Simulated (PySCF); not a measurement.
## MP2, SCS-MP2 and SOS-MP2 from spin components

System: C₂F₄ (SMILES FC(F)=C(F)F), singlet, at a GFN2-xTB geometry. Level: MP2/3-21G (PySCF). Sums are taken with unrounded values, so a last digit can differ.

Here is a job for PySCF.
```python
from pyscf import gto, scf, mp

mol = gto.Mole()
mol.atom = '''
    C    -0.001053    0.002480    0.664375
    C     0.001053   -0.002480   -0.664375
    F     0.002738    1.101181    1.396572
    F    -0.007178   -1.090724    1.404739
    F     0.007178    1.090724   -1.404739
    F    -0.002738   -1.101181   -1.396572
'''
mol.basis = '3-21g'
mol.charge = 0
mol.spin = 0
mol.verbose = 5
mol.build()

mf = scf.RHF(mol)
mf.kernel()

pt = mp.MP2(mf, frozen=6)
pt.kernel()
print('E(MP2) = %.10f' % pt.e_tot)
mf.analyze()
```

It gave an SCF energy of -470.853012 Eh, a same-spin correlation energy of -0.168235 Eh and an opposite-spin one of -0.474893 Eh.

Problem. Work out the MP2, SCS-MP2 (6/5 and 1/3) and SOS-MP2 (1.3 and 0) correlation and total energies.

Solution. MP2: -0.474893 + (-0.168235) = -0.643128 Eh, total -471.496139 Eh, as the program printed. SCS-MP2: 1.2 × (-0.474893) + (-0.168235)/3 = -0.625949 Eh, total -471.478961 Eh. SOS-MP2: 1.3 × (-0.474893) = -0.617360 Eh, total -471.470372 Eh. Opposite spins carry 74 % of the MP2 correlation; same-spin pairs are already kept apart by exchange.
